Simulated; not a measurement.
Reactions of C$_{2}$H$_{4}$ClNOSi (`C[Si](O)(Cl)C#N`).

Program: an electronic-structure code. Geometries: PBE0-D4/def2-TZVP. ΔE: electronic, gas phase. CCSD(T)/CBS is the MP2 limit (def2-TZVPP, def2-QZVPP) plus CCSD(T) − MP2 in def2-TZVPP, frozen cores. This one scheme is used for every species. Double bonds are as drawn, so ΔE can hold a change between cis and trans. Functionals use def2-TZVPP. B3LYP here is the variant with VWN-RPA as its local correlation; programs differ in this. No spin–orbit coupling; open shells (•) take unrestricted orbitals. For Br, Ga outer-core shells are correlated without core-valence functions, which leaves a few kJ/mol of doubt a bond. Scalar relativity is left out up to krypton. Each species was taken in one conformer, which may not be the lowest.

| reaction | CCSD(T)/CBS(def2) (kJ/mol) |
| --- | --- |
| `C[Si](O)(Cl)C#N` + `C/N=C/O` → `C/N=C(/O)C#N` + `C[SiH](O)Cl` | 74 |
| `C[Si](O)(Cl)C#N` + H–F → `C[Si](F)(Cl)C#N` + H₂O | -31 |
| `C[Si](O)(Cl)C#N` → `[OH]`• + `C[Si](Cl)C#N`• | ? |
| `C[Si](O)(Cl)C#N` + HBr → `C[Si](O)(Cl)Br` + `C#N` | ? |
| `C[Si](O)(Cl)C#N` + H₂ → `C[SiH](O)Cl` + `C#N` | 26 |
| `C[Si](O)(Cl)C#N` → `O[SiH](Cl)C1=CN1` | 362 |
| `C[Si](O)(Cl)C#N` + H–F → `C[Si](O)(F)Cl` + `C#N` | -113 |
| `C[Si](O)(Cl)C#N` + NH₃ → `C[Si](N)(O)Cl` + `C#N` | ? |
| `C[Si](O)(Cl)C#N` → `C[Si]Cl` + `N#CO` | 436 |
| `C[Si](O)(Cl)C#N` + `[Cl][GaH2]` → `N#[C][GaH][Cl]` + `C[SiH](O)Cl` | 4 |

(1) Fill in the missing values. (Estimate.)

Largest T1 diagnostic: 0.018, for `C[Si](Cl)C#N`•.

Results:

(1) Computed: `C[Si](O)(Cl)C#N` → `[OH]`• + `C[Si](Cl)C#N`•: +571.3 kJ/mol; `C[Si](O)(Cl)C#N` + HBr → `C[Si](O)(Cl)Br` + `C#N`: -62.0 kJ/mol; `C[Si](O)(Cl)C#N` + NH₃ → `C[Si](N)(O)Cl` + `C#N`: -26.0 kJ/mol.

Wall-clock times of runs on species here (2 to 11 atoms): PBE0-D4/def2-TZVPP single point (21 runs), 0.05 to 7 s each on 2 to 4 threads; PBE0-D4/def2-TZVP vibrational analysis (18 runs), 0.15 s to 5.1 min each on 2 to 4 threads, plus one NVIDIA H100 GPU for one of the runs. They ran on various AMD EPYC, Arm Neoverse and Intel Xeon processors (where recorded). Some hosts and some GPUs were shared with other jobs. The program was a development build.
